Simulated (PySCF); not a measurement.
## How methods differ on the ionisation energy of Bh⁸³⁺

Bh⁸³⁺ [Ar] 3d6 (5D) → Bh⁸⁴⁺ [Ar] 3d5 (6S), as a difference of total energies. Calculation: PySCF 2.14, in an even-tempered Gaussian basis (16 s from 32 bohr⁻², ratio 2.5; 13 p from 41 bohr⁻², ratio 2.5; 7 d from 41 bohr⁻², ratio 2.5; 4 f from 150 bohr⁻², ratio 2.7; 3 g from 230 bohr⁻², ratio 2.7); the spin-free X2C one-electron Hamiltonian (Gaussian nucleus). Correlated levels: outer shells: [Ne] frozen; virtual orbitals above 40 to 60 times the deepest correlated orbital energy dropped. The calculations carry no spin-orbit coupling.

```
                method  ionisation energy (eV)
                   UHF                 11916.7
                   LDA                 11917.0
                   PBE                 11920.2
                  PBE0                 11919.9
                r2SCAN                 11920.8
                  PW91                 11921.6
                 B3LYP                 11920.6
    MP2 (outer shells)                 11918.1
SCS-MP2 (outer shells)                 11918.3
```

Spin-orbit coupling is strong in these open shells (close to jj coupling). The scalar numbers leave it out and a first-order estimate fails, so it can dominate the gap to the real levels.

Breit and QED terms and the two-electron picture change are absent.

For comparison: 11780 ± 190 eV (theoretical estimate listed by NIST; NIST Atomic Spectra Database, ionization energies).
